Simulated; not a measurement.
Nudged elastic band run: H7NOSi2Te

Input:

```yaml
crystal:
  periodic: [false, false, false]
  atoms:
    - { symbol: "N", position_ang: [-1.787411, -0.385205, 0.292109] }
    - { symbol: Si, position_ang: [-0.149917, -0.914297, 0.329586] }
    - { symbol: O, position_ang: [0.670607, -0.448481, 1.715757] }
    - { symbol: Si, position_ang: [1.093704, 0.199269, -1.312923] }
    - { symbol: Te, position_ang: [0.7059, 2.66417, -0.812842] }
    - { symbol: H, position_ang: [-2.038107, 0.584439, 0.124981] }
    - { symbol: H, position_ang: [-2.570941, -1.019368, 0.191371] }
    - { symbol: H, position_ang: [-0.210501, -2.401737, 0.195859] }
    - { symbol: H, position_ang: [0.214786, -0.613151, 2.551444] }
    - { symbol: H, position_ang: [2.551808, -0.118186, -1.355794] }
    - { symbol: H, position_ang: [0.530952, 0.004722, -2.68274] }
    - { symbol: H, position_ang: [1.06612, 2.392726, 0.79719] }
basis:
  gaussian: { orbitals: def2-SVP }
hamiltonian:
  xc: b3lyp
  dispersion: d4
neb:
  order_check: false
  images: 9
  f_tol: 0.03
  max_iterations: 33
  final_atoms:
    - { symbol: "N", position_ang: [-1.51554584, -0.65089112, 0.18568749] }
    - { symbol: Si, position_ang: [0.39946567, -1.44002244, 0.39726723] }
    - { symbol: O, position_ang: [0.72359312, -0.37924807, 1.71801984] }
    - { symbol: Si, position_ang: [1.12189491, 0.12078263, -1.31710781] }
    - { symbol: Te, position_ang: [0.23904463, 2.4504068, -0.67421696] }
    - { symbol: H, position_ang: [-1.47236961, 0.37792448, 0.06678732] }
    - { symbol: H, position_ang: [-2.02740681, -1.03982323, -0.61091351] }
    - { symbol: H, position_ang: [-2.05652545, -0.8481569, 1.03084695] }
    - { symbol: H, position_ang: [0.90502327, -0.86139863, 2.53364148] }
    - { symbol: H, position_ang: [2.59980321, 0.20052342, -1.54146984] }
    - { symbol: H, position_ang: [0.50778528, -0.10759427, -2.66945992] }
    - { symbol: H, position_ang: [0.65223763, 2.12239833, 0.91491573] }
  initial_path:
    images:
      - { positions_ang: [[-1.787411, -0.385205, 0.292109], [-0.149917, -0.914297, 0.329586], [0.670607, -0.448481, 1.715757], [1.093704, 0.199269, -1.312923], [0.7059, 2.66417, -0.812842], [-2.038107, 0.584439, 0.124981], [-2.570941, -1.019368, 0.191371], [-0.210501, -2.401737, 0.195859], [0.214786, -0.613151, 2.551444], [2.551808, -0.118186, -1.355794], [0.530952, 0.004722, -2.68274], [1.06612, 2.392726, 0.79719]] }
      - { positions_ang: [[-1.7650121, -0.44763226, 0.30667964], [-0.11258564, -0.91923655, 0.33177099], [0.67185073, -0.44783733, 1.73849245], [1.08408191, 0.21263572, -1.3119805], [0.66451627, 2.6623122, -0.84184785], [-2.00464218, 0.54520637, 0.19358983], [-2.46719202, -0.99563102, 0.03442845], [-0.3590897, -2.27893554, 0.26557279], [0.23036041, -0.69587361, 2.55190049], [2.52709288, -0.08845406, -1.34059334], [0.5042987, -0.0312119, -2.66090783], [1.10332074, 2.42955899, 0.76689289]] }
      - { positions_ang: [[-1.74261321, -0.51005952, 0.32125028], [-0.07525429, -0.92417609, 0.33395597], [0.67309447, -0.44719367, 1.76122789], [1.07445983, 0.22600243, -1.311038], [0.62313254, 2.6604544, -0.87085371], [-1.97117735, 0.50597373, 0.26219865], [-2.36344304, -0.97189404, -0.1225141], [-0.5076784, -2.15613408, 0.33528659], [0.24593482, -0.77859621, 2.55235697], [2.50237776, -0.05872212, -1.32539268], [0.47764539, -0.06714579, -2.63907566], [1.14052148, 2.46639197, 0.73659578]] }
      - { positions_ang: [[-1.72021431, -0.57248678, 0.33582092], [-0.03792293, -0.92911564, 0.33614096], [0.6743382, -0.44655, 1.78396334], [1.06483774, 0.23936915, -1.3100955], [0.58174881, 2.65859659, -0.89985956], [-1.93771253, 0.4667411, 0.33080748], [-2.25969405, -0.94815706, -0.27945664], [-0.6562671, -2.03333262, 0.40500038], [0.26150923, -0.86131882, 2.55281346], [2.47766263, -0.02899019, -1.31019201], [0.45099209, -0.10307969, -2.61724349], [1.17772222, 2.50322496, 0.70629866]] }
      - { positions_ang: [[-1.69781542, -0.63491404, 0.35039156], [-0.00059157, -0.93405519, 0.33832595], [0.67558194, -0.44590634, 1.80669879], [1.05521565, 0.25273586, -1.309153], [0.54036509, 2.65673879, -0.92886541], [-1.90424771, 0.42750846, 0.39941631], [-2.15594507, -0.92442008, -0.43639919], [-0.8048558, -1.91053116, 0.47471418], [0.27708363, -0.94404143, 2.55326994], [2.45294751, 0.00074175, -1.29499135], [0.42433879, -0.13901358, -2.59541132], [1.21492296, 2.54005794, 0.67600155]] }
      - { positions_ang: [[-1.67541652, -0.6973413, 0.3649622], [0.03673978, -0.93899474, 0.34051094], [0.67682567, -0.44526267, 1.82943423], [1.04559357, 0.26610258, -1.3082105], [0.49898136, 2.65488099, -0.95787127], [-1.87078288, 0.38827583, 0.46802514], [-2.05219609, -0.9006831, -0.59334174], [-0.9534445, -1.7877297, 0.54442797], [0.29265804, -1.02676403, 2.55372643], [2.42823239, 0.03047369, -1.27979069], [0.39768548, -0.17494748, -2.57357915], [1.25212371, 2.57689093, 0.64570444]] }
      - { positions_ang: [[-1.64344239, -0.68805126, 0.32910726], [0.10928496, -1.03920028, 0.35186219], [0.68617916, -0.43205975, 1.80715135], [1.06085383, 0.23703859, -1.30998996], [0.44699401, 2.61398615, -0.90114041], [-1.79110023, 0.38620556, 0.38777757], [-2.04723823, -0.92851113, -0.5968561], [-1.17406069, -1.59981514, 0.64171177], [0.41513109, -0.99369095, 2.54970944], [2.46254655, 0.06448364, -1.33212652], [0.41970544, -0.16147684, -2.59275531], [1.13214649, 2.48599241, 0.6995467]] }
      - { positions_ang: [[-1.61146825, -0.67876123, 0.29325232], [0.18183014, -1.13940582, 0.36321345], [0.69553265, -0.41885683, 1.78486848], [1.0761141, 0.2079746, -1.31176942], [0.39500667, 2.57309131, -0.84440954], [-1.71141757, 0.38413529, 0.30753001], [-2.04228038, -0.95633916, -0.60037045], [-1.39467688, -1.41190058, 0.73899556], [0.53760413, -0.96061787, 2.54569245], [2.49686072, 0.09849358, -1.38446235], [0.4417254, -0.14800619, -2.61193146], [1.01216928, 2.39509389, 0.75338895]] }
      - { positions_ang: [[-1.57949412, -0.66947119, 0.25739737], [0.25437532, -1.23961136, 0.37456471], [0.70488614, -0.40565391, 1.7625856], [1.09137437, 0.17891061, -1.31354889], [0.34301932, 2.53219648, -0.78767868], [-1.63173492, 0.38206502, 0.22728245], [-2.03732252, -0.98416718, -0.6038848], [-1.61529307, -1.22398602, 0.83627936], [0.66007718, -0.92754479, 2.54167546], [2.53117488, 0.13250353, -1.43679818], [0.46374536, -0.13453555, -2.63110762], [0.89219206, 2.30419537, 0.80723121]] }
      - { positions_ang: [[-1.54751998, -0.66018116, 0.22154243], [0.32692049, -1.3398169, 0.38591597], [0.71423963, -0.39245099, 1.74030272], [1.10663464, 0.14984662, -1.31532835], [0.29103198, 2.49130164, -0.73094782], [-1.55205226, 0.37999475, 0.14703488], [-2.03236467, -1.01199521, -0.60739916], [-1.83590926, -1.03607146, 0.93356315], [0.78255022, -0.89447171, 2.53765847], [2.56548904, 0.16651347, -1.48913401], [0.48576532, -0.12106491, -2.65028377], [0.77221485, 2.21329685, 0.86107347]] }
      - { positions_ang: [[-1.51554584, -0.65089112, 0.18568749], [0.39946567, -1.44002244, 0.39726723], [0.72359312, -0.37924807, 1.71801984], [1.12189491, 0.12078263, -1.31710781], [0.23904463, 2.4504068, -0.67421696], [-1.47236961, 0.37792448, 0.06678732], [-2.02740681, -1.03982323, -0.61091351], [-2.05652545, -0.8481569, 1.03084695], [0.90502327, -0.86139863, 2.53364148], [2.59980321, 0.20052342, -1.54146984], [0.50778528, -0.10759427, -2.66945992], [0.65223763, 2.12239833, 0.91491573]] }
```

Run as:

```bash
$ dft run input.yaml --threads 2 --pin off --max-ram 3072MiB --backend cpu --events-out ev --progress --plain --runs-dir out
```

Output, in part (warnings, iteration lines, the closing report on the highest movable image, with atoms numbered from 0):

```
NEB end point (image 0): max|allowed force component| = 1.813e-2 eV/Å (the criterion of neb.relax_end_points is 1.000e-2)
NEB end point (image 10): max|allowed force component| = 7.397e-3 eV/Å (the criterion of neb.relax_end_points is 1.000e-2)
NEB iter   1: max|band force component| = 1.614e1 eV/Å  barrier→ = 4.5143 eV  barrier← = 3.3831 eV  Δτ_max = 0.2000 Å  (302 SCF iters)
NEB iter   2: max|band force component| = 3.388e0 eV/Å  barrier→ = 3.3298 eV  barrier← = 2.1986 eV  Δτ_max = 0.2000 Å  (287 SCF iters)
NEB iter   3: max|band force component| = 1.870e0 eV/Å  barrier→ = 2.9102 eV  barrier← = 1.7791 eV  Δτ_max = 0.1868 Å  (271 SCF iters)
NEB iter   4: max|band force component| = 1.454e0 eV/Å  barrier→ = 2.7025 eV  barrier← = 1.5713 eV  Δτ_max = 0.0979 Å  (272 SCF iters)
NEB iter   5: max|band force component| = 1.110e0 eV/Å  barrier→ = 2.8192 eV  barrier← = 1.6880 eV  Δτ_max = 0.1206 Å  (275 SCF iters)
NEB iter   6: max|band force component| = 9.789e-1 eV/Å  barrier→ = 2.9183 eV  barrier← = 1.7871 eV  Δτ_max = 0.0643 Å  (271 SCF iters)
NEB iter   7: max|band force component| = 9.355e-1 eV/Å  barrier→ = 2.9304 eV  barrier← = 1.7992 eV  CI = image 5  Δτ_max = 0.1195 Å  (267 SCF iters)
NEB iter   8: max|band force component| = 1.115e0 eV/Å  barrier→ = 3.0345 eV  barrier← = 1.9033 eV  CI = image 5  Δτ_max = 0.0601 Å  (269 SCF iters)
NEB iter   9: max|band force component| = 2.186e-1 eV/Å  barrier→ = 3.0216 eV  barrier← = 1.8904 eV  CI = image 5  Δτ_max = 0.0366 Å  (263 SCF iters)
NEB iter  10: max|band force component| = 6.720e-2 eV/Å  barrier→ = 3.0185 eV  barrier← = 1.8873 eV  CI = image 5  Δτ_max = 0.0447 Å  (269 SCF iters)
NEB iter  11: max|band force component| = 1.117e-1 eV/Å  barrier→ = 3.0171 eV  barrier← = 1.8859 eV  CI = image 5  Δτ_max = 0.0225 Å  (266 SCF iters)
NEB iter  12: max|band force component| = 8.238e-2 eV/Å  barrier→ = 3.0161 eV  barrier← = 1.8849 eV  CI = image 5  Δτ_max = 0.0225 Å  (258 SCF iters)
NEB iter  13: max|band force component| = 5.068e-2 eV/Å  barrier→ = 3.0154 eV  barrier← = 1.8842 eV  CI = image 5  Δτ_max = 0.0225 Å  (248 SCF iters)
NEB iter  14: max|band force component| = 4.165e-2 eV/Å  barrier→ = 3.0149 eV  barrier← = 1.8837 eV  CI = image 5  Δτ_max = 0.0225 Å  (239 SCF iters)
NEB iter  15: max|band force component| = 4.811e-2 eV/Å  barrier→ = 3.0145 eV  barrier← = 1.8833 eV  CI = image 5  Δτ_max = 0.0112 Å  (230 SCF iters)
NEB iter  16: max|band force component| = 3.603e-2 eV/Å  barrier→ = 3.0144 eV  barrier← = 1.8832 eV  CI = image 5  Δτ_max = 0.0112 Å  (226 SCF iters)
NEB iter  17: max|band force component| = 1.567e-2 eV/Å  barrier→ = 3.0142 eV  barrier← = 1.8831 eV  CI = image 5  Δτ_max = 0.0000 Å  (486 SCF iters)
Total energy: -26695.08261243 eV, -981.0261914300 hartree
Atom 0 at    -1.694668    -0.522601     0.256551 Å, force    -0.001942     0.000202    -0.008244 eV/Å
Atom 1 at     0.117976    -1.109547     0.355861 Å, force    -0.002277    -0.004427     0.003051 eV/Å
Atom 2 at     0.658621    -0.311239     1.749157 Å, force     0.002550     0.006743     0.004211 eV/Å
Atom 3 at     1.207221     0.144404    -1.341338 Å, force     0.001434    -0.001121    -0.001837 eV/Å
Atom 4 at     0.440960     2.535469    -0.935960 Å, force     0.002044     0.001503    -0.001629 eV/Å
Atom 5 at    -2.029846     0.232480     0.864243 Å, force     0.002015    -0.003667     0.002698 eV/Å
Atom 6 at    -2.163864    -0.507858    -0.650749 Å, force    -0.001808     0.005879     0.000837 eV/Å
Atom 7 at    -1.324591    -1.860568     0.581470 Å, force     0.002259    -0.001106    -0.000099 eV/Å
Atom 8 at     0.684346    -0.857412     2.543776 Å, force     0.001136    -0.001802    -0.000053 eV/Å
Atom 9 at     2.696820     0.027327    -1.376076 Å, force    -0.001828     0.000085    -0.000355 eV/Å
Atom 10 at     0.685241    -0.191855    -2.702184 Å, force    -0.000189    -0.000563     0.000251 eV/Å
Atom 11 at     0.798785     2.366301     0.689249 Å, force    -0.003393    -0.001726     0.001170 eV/Å
Dipole moment:    -0.388019    -0.246099     0.225182 e Å
```

It converged. Neighbouring images differ by up to 1.4 eV, so the band resolves the path poorly. A vibrational analysis at the climbing image gives one clearly imaginary mode, 1534i cm⁻¹: a first-order saddle point. The orbitals stay closed-shell, which can raise the energy where a bond breaks towards radicals; this wasn't checked here.

Final band (atoms are numbered from 1 in the order of the input):

| image | path coordinate (Å) | energy (eV) | Si2–H8 (Å) | N1–H8 (Å) |
| --- | --- | --- | --- | --- |
| 0 | 0.00 | 0.00 | 1.49 | 2.56 |
| 1 | 0.55 | 0.02 | 1.50 | 2.57 |
| 2 | 1.11 | 0.10 | 1.50 | 2.56 |
| 3 | 1.66 | 0.43 | 1.49 | 2.39 |
| 4 | 2.21 | 1.64 | 1.50 | 1.96 |
| 5 | 2.76 | 3.01 | 1.64 | 1.43 |
| 6 | 3.28 | 1.80 | 2.05 | 1.05 |
| 7 | 3.81 | 1.29 | 2.50 | 1.02 |
| 8 | 4.33 | 1.18 | 2.63 | 1.02 |
| 9 | 4.85 | 1.15 | 2.63 | 1.02 |
| 10 | 5.37 | 1.13 | 2.60 | 1.02 |

Time of the run: 11 min on 2 threads of Arm Neoverse V2, on a shared host, peak memory 0.35 GiB.
